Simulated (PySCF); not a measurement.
Species: C2H9FGeSi.
Geometry (PBE0-D3(BJ)/def2-SVP, Å), atoms numbered from 1 in this order:
```
atom  x, y, z in Å
C1     1.6634   -0.8260   -0.3016
C2     1.3545    0.6507   -0.2725
F3     1.3936    1.1037    1.0414
Ge4   -0.4493    1.1268   -0.9573
Si5   -2.0204    0.3595    0.6563
H6     1.7073   -1.1902   -1.3391
H7     0.8993   -1.4092    0.2351
H8     2.6371   -1.0215    0.1748
H9     2.1207    1.2124   -0.8350
H10   -0.5332    2.6573   -1.1160
H11   -0.6724    0.4756   -2.3390
H12   -1.8280    1.0965    1.9403
H13   -3.4214    0.5693    0.1787
H14   -1.8155   -1.1016    0.9029
```

Method used: PySCF, PBE0-D3(BJ)/def2-SVP geometry optimisation, gas phase.

Take the most abundant isotopes and a rigid rotor. The values belong to one conformer with, in the numbering `[CH3:1][C@H:2]([F:3])[GeH2:4][SiH3:5]`, C1–C2–Ge4–Si5 71°.

Give the principal moments of inertia and the rotational constants in MHz.

Ia = 168.98, Ib = 306.93, Ic = 368.15 u·Å²; 505379 MHz·u·Å²/I gives A = 2991, B = 1647, C = 1373 MHz.

Classify the top.

An asymmetric top; Ray's κ = -0.662.

Is it planar, by Δ = Ic − Ia − Ib?

Not planar: Δ = Ic − Ia − Ib = -107.77 u·Å². For a rigid frame Δ = −2 Σ m c², so Σ m c² = 53.89 u·Å² lies off the ab plane: 14.40 from hydrogen and 39.48 from heavier atoms. The atom farthest from that plane is 1.99 Å away.

Give the other two planar moments, Paa and Pbb, and the rms extents of the mass along the axes.

Paa = Σ m a² = (Ib + Ic − Ia)/2 = 253.05 and Pbb = Σ m b² = (Ia + Ic − Ib)/2 = 115.10 u·Å². With the mass M = 153.97 u, the rms extents √(P/M) along a, b and c are 1.28, 0.86, 0.59 Å.

Where do the levels up to J = 3 lie, in cm⁻¹?

Above 0(0,0):
J = 1: 1(0,1) 0.1007, 1(1,1) 0.1455, 1(1,0) 0.1547
J = 2: 2(0,2) 0.3009, 2(1,2) 0.3378, 2(1,1) 0.3652, 2(2,1) 0.4997, 2(2,0) 0.5010
J = 3: 3(0,3) 0.5981, 3(1,3) 0.6255, 3(1,2) 0.6802, 3(2,2) 0.8019, 3(2,1) 0.8080, 3(3,1) 1.0496, 3(3,0) 1.0497
The levels of one J sum to (2J + 1)J(J + 1)(A + B + C)/3.

Which types of transition are allowed, and where do some lines up to J = 2 fall?

The dipole components are |μa| = 0.55 D, |μb| = 0.96 D, |μc| = 1.16 D. Intensities carry the squares of the components, which stand as 0.23 : 0.68 : 1.00 (a : b : c). Some lines, for components of 0.1 D or more:

```csv
type,branch,"J(Ka,Kc)",MHz,lower level (cm⁻¹)
a,Q,"2(1,1) ← 2(1,2)",821,0.338
c,Q,"2(1,2) ← 2(0,2)",1108,0.301
c,Q,"1(1,1) ← 1(0,1)",1344,0.101
b,Q,"2(1,1) ← 2(0,2)",1929,0.301
a,R,"1(0,1) ← 0(0,0)",3019,0.000
c,Q,"2(2,1) ← 2(1,1)",4032,0.365
b,Q,"2(2,0) ← 2(1,1)",4070,0.365
b,R,"1(1,1) ← 0(0,0)",4363,0.000
c,R,"1(1,0) ← 0(0,0)",4637,0.000
b,R,"2(0,2) ← 1(1,1)",4657,0.146
b,Q,"2(2,1) ← 2(1,2)",4854,0.338
a,R,"2(1,2) ← 1(1,1)",5765,0.146
a,R,"2(0,2) ← 1(0,1)",6001,0.101
a,R,"2(1,1) ← 1(1,0)",6312,0.155
b,R,"2(1,2) ← 1(0,1)",7109,0.101
c,R,"2(1,1) ← 1(0,1)",7930,0.101
b,R,"2(2,1) ← 1(1,0)",10345,0.155
c,R,"2(2,0) ← 1(1,0)",10383,0.155
c,R,"2(2,1) ← 1(1,1)",10619,0.146
b,R,"2(2,0) ← 1(1,1)",10656,0.146
```

Estimate the classical rotational partition function at 10 K, 25 K and 500 K.

Point group C1, symmetry number σ = 1; q = (√π/σ)·√((kT/h)³/(ABC)), k/h = 20836.6 MHz/K: 2050 at 10 K, 8110 at 25 K, 725000 at 500 K.

Whether it is a minimum is left open (no frequencies). These are rigid-rotor constants of the computed structure; measured ground-state constants (B0) also hold zero-point vibration. A rigid rotor knows nothing of internal rotation, which can split or shift real lines.

Run time: the PBE0-D3(BJ)/def2-SVP geometry optimisation behind this (14 atoms in its input) took 2.2 min (wall time) on one thread of Arm Neoverse V2, with a peak memory of 0.54 GiB. The host was shared with other jobs, which can slow a run.
